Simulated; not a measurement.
Results of a calculation; reference values are marked as such.
All-electron atom: Er I in [Xe] 4f11 6s2 6p1 (not the ground configuration). Code: a radial shooting solver on a logarithmic mesh with Libxc functionals. Model: scalar-relativistic Kohn-Sham, BLYP, spin-unpolarised, spherical densities, point nucleus.

Normalised radial functions P(r) = r R(r), r in bohr:

r              4d       6p
0.003638   0.0004   0.0027
0.00588    0.0015   0.0060
0.009427   0.0053   0.0126
0.01523    0.0187   0.0249
0.02462    0.0616   0.0433
0.03947    0.1778   0.0582
0.06379    0.4335   0.0422
0.1031     0.7687  -0.0288
0.1653     0.7317  -0.0838
0.2671    -0.2309   0.0148
0.4316    -1.3572   0.1238
0.692     -1.1855  -0.0488
1.118     -0.3769  -0.2156
1.807     -0.0379   0.0121
2.897     -0.0008   0.3861
4.682     0.0000   0.4786
7.567     0.0000   0.2523
12.13     0.0000   0.0557

4d: eigenvalue -175.52 eV, 1 radial node at r = 0.245 bohr, <r> = 0.582 bohr, 90 % of the charge inside 0.875 bohr. 6p: eigenvalue -1.996 eV, 4 radial nodes at r = 0.0877, 0.256, 0.633, 1.78 bohr, <r> = 5.00 bohr, 90 % of the charge inside 7.56 bohr.

Cost: the calculation behind this needed 0.17 s of wall time on one thread (processor not recorded).
